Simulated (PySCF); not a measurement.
**Nuclear quadrupole coupling in `CNC(=O)COC`**

Species: C₄H₉NO₂.
Structure used (GFN2-xTB), in Å, numbered top down from 1:
```
atom  x, y, z in Å
C1     2.4463    0.2374   -0.1978
N2     1.0550   -0.0934   -0.3676
C3     0.3641   -0.8602    0.4950
O4     0.8233   -1.3446    1.5072
C5    -1.0867   -1.0914    0.0524
O6    -1.6033   -0.0547   -0.7511
C7    -1.9642    1.0909   -0.0138
H8     2.7835   -0.2335    0.7247
H9     2.5819    1.3186   -0.1239
H10    3.0372   -0.1408   -1.0344
H11    0.5674    0.2501   -1.1826
H12   -1.7050   -1.2591    0.9430
H13   -1.1106   -1.9970   -0.5616
H14   -1.1105    1.5048    0.5340
H15   -2.7624    0.8605    0.7007
H16   -2.3238    1.8216   -0.7356
```

Field gradients from the PBE0/pcSseg-1 density (PySCF, non-relativistic), principal values in atomic units, ordered |Vxx| ≤ |Vyy| ≤ |Vzz|:

```csv
atom,Vxx,Vyy,Vzz
N2,0.3847,0.5457,-0.9304
O4,0.7146,0.8318,-1.5464
O6,-0.0311,-1.9572,1.9883
```

Task: Find the asymmetry η = (Vxx − Vyy)/Vzz and the couplings χ = eQV/h (234.96 MHz × Q in barn × V in au), with Q(14N) = 0.02044 b, Q(17O) = −0.0256 b.

Result: 
```
atom     environment  nucleus     η  χzz (MHz)  χxx (MHz)  χyy (MHz)
  N2  amide nitrogen      14N  0.17     -4.468      1.848      2.621
  O4    amide oxygen      17O  0.08       9.30      -4.30      -5.00
  O6    ether oxygen      17O  0.97     -11.96       0.19      11.77
```

At O6 η is above 0.9: Vyy and Vzz are nearly equal in size and opposite in sign, so a small change could swap them and flip the sign of χzz. The tensor is traceless: Vxx + Vyy + Vzz = 0.

Task: What is Vzz at N2 in SI units (1 au = 9.71736 × 10²¹ V/m²)?

Result: -0.9304 au = -9.041 × 10²¹ V/m².

Were the hydrogens deuterons (Q(2H) = 0.00286 b), χzz would run from 192 kHz (H12) to 265 kHz (H11).

Geometry: GFN2-xTB, one conformer, isolated molecule. GFN2-xTB bond lengths can be off by several hundredths of an ångström, more for odd bonds, and the gradients follow them. The small basis limits the accuracy of the gradients.

The run behind these numbers computed NMR shieldings as well. Time: 18 s; peak memory 0.71 GiB. Hardware: one thread, Arm Neoverse V1 (aarch64), shared host with 64 logical CPUs at a one-minute load of 24.
